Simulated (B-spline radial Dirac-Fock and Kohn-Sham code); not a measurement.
## The free fermium atom: differential elastic cross section for electrons at 50 keV

Model: relativistic (Dirac) partial waves in the static field of the Dirac-Fock atom with Furness-McCarthy exchange, without polarisation or absorption potentials. Program: a B-spline atomic structure program.

```
θ (°)  dσ/dΩ (a₀²/sr)  Sherman function
    0             833             0.000
    1             262             0.000
    2            82.1             0.000
    3            31.0             0.000
    5            6.98             0.000
    7            2.50             0.001
   10           0.830             0.001
   15           0.230            -0.002
   20          0.0953            -0.007
   25          0.0465            -0.009
   30          0.0251            -0.003
   40         0.00930             0.044
   50         0.00434             0.121
   60         0.00244             0.163
   70         0.00160             0.111
   80         0.00118            -0.039
   90        0.000971            -0.232
  100        0.000860            -0.402
  110        0.000806            -0.508
  120        0.000786            -0.541
  130        0.000785            -0.513
  140        0.000794            -0.443
  150        0.000806            -0.347
  160        0.000818            -0.237
  170        0.000826            -0.120
  180        0.000828             0.000
```

The total elastic cross section is 1.58 a₀², the first transport cross section 0.0216 a₀² and the second, weighted with (3/2) sin²θ, 0.0412 a₀². The mean deflection is ⟨1 − cos θ⟩ = 0.0137, and 0.33 % of the collisions scatter beyond 90°.

On this grid of angles the cross section has a minimum near 130°.

Phase shifts modulo π (rad) for κ = −1 to −5: -0.306, 1.191, 0.310, -0.271, -0.689.

Values without a named source are computed, but for edge energies of neutral atoms, which are taken from tables.
